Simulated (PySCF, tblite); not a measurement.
Isomers of C12H27P. Level: GFN2-xTB in tblite, geometry and Hessian alike; calculated harmonic values, unscaled, isolated species. The method is semi-empirical: single wavenumbers can be off by several per cent or more. One conformer each.

Electronic energies: PBE0-D3(BJ)/def2-SVP at its own geometries (PySCF, gas phase).

```json
{"SMILES": "CCCCP(CC(C)C)C(C)(C)C", "electronic energy, lowest = 0 (kcal/mol)": "2.6"}
{"SMILES": "CC(C)(C)P(C(C)(C)C)C(C)(C)C", "electronic energy, lowest = 0 (kcal/mol)": "17.5"}
{"SMILES": "CC(C)CP(CC(C)C)CC(C)C", "electronic energy, lowest = 0 (kcal/mol)": "0.0"}
{"SMILES": "CCCCP(CCCC)CCCC", "electronic energy, lowest = 0 (kcal/mol)": "3.9"}
{"SMILES": "CC[C@H](C)P([C@@H](C)CC)[C@@H](C)CC", "electronic energy, lowest = 0 (kcal/mol)": "6.3"}
```

**Question.** How do GFN2-xTB zero-point energies change the relative energies?

**Answer.** 
```tsv
SMILES	ZPE (kcal/mol)	of it from modes above 1550 cm⁻¹	electronic (kcal/mol)	with ZPE, lowest = 0 (kcal/mol)	lowest mode (cm⁻¹)	rings
CC(C)CP(CC(C)C)CC(C)C	227.9	115.5	0.0	0.0	18	0
CCCCP(CC(C)C)C(C)(C)C	228.1	115.8	2.6	2.7	32	0
CCCCP(CCCC)CCCC	228.8	115.1	3.9	4.8	28	0
CC[C@H](C)P([C@@H](C)CC)[C@@H](C)CC	228.6	115.8	6.3	7.0	49	0
CC(C)(C)P(C(C)(C)C)C(C)(C)C	228.5	117.0	17.5	18.1	86	0
```

The zero-point energies span 0.9 kcal/mol, from `CC(C)CP(CC(C)C)CC(C)C` to `CCCCP(CCCC)CCCC`. The order is unchanged.

**Question.** And how do the electronic energies of GFN2-xTB itself compare?

**Answer.** `CC(C)CP(CC(C)C)CC(C)C` 0.0; `CCCCP(CC(C)C)C(C)(C)C` 4.8; `CCCCP(CCCC)CCCC` 6.7; `CC[C@H](C)P([C@@H](C)CC)[C@@H](C)CC` 11.0; `CC(C)(C)P(C(C)(C)C)C(C)(C)C` 21.8 kcal/mol, lowest = 0. Against the energies above, taken from the same isomer `CC(C)CP(CC(C)C)CC(C)C`, the largest difference is 4.7 kcal/mol. The two levels were optimised apart and needn't hold the same conformer.

**Question.** What do entropy and thermal enthalpy add at 298.15 K and 1 bar (rigid rotor, harmonic oscillator, one conformer each)?

**Answer.** 
```json
{"SMILES": "CCCCP(CC(C)C)C(C)(C)C", "point group": "C1", "symmetry number": "1", "S (cal/(mol K))": "141.1", "H − H(0) (kcal/mol)": "12.48", "ZPE + H − H(0) − TS (kcal/mol)": "198.5"}
{"SMILES": "CCCCP(CCCC)CCCC", "point group": "C1", "symmetry number": "1", "S (cal/(mol K))": "147.2", "H − H(0) (kcal/mol)": "12.54", "ZPE + H − H(0) − TS (kcal/mol)": "197.5"}
{"SMILES": "CC[C@H](C)P([C@@H](C)CC)[C@@H](C)CC", "point group": "C1", "symmetry number": "1", "S (cal/(mol K))": "139.0", "H − H(0) (kcal/mol)": "12.44", "ZPE + H − H(0) − TS (kcal/mol)": "199.6"}
{"SMILES": "CC(C)(C)P(C(C)(C)C)C(C)(C)C", "point group": "C3", "symmetry number": "3", "S (cal/(mol K))": "128.4", "H − H(0) (kcal/mol)": "12.20", "ZPE + H − H(0) − TS (kcal/mol)": "202.4"}
```

Not tabulated: `CC(C)CP(CC(C)C)CC(C)C` (lowest mode only 18 cm⁻¹).

Wall time of the runs with 40 atoms in the input: PBE0-D3(BJ)/def2-SVP geometry optimisation in PySCF (5 runs), 6 to 14 min each. They ran on one thread of Arm Neoverse V1 or Intel Xeon 6975P-C. The hosts were shared with other jobs.
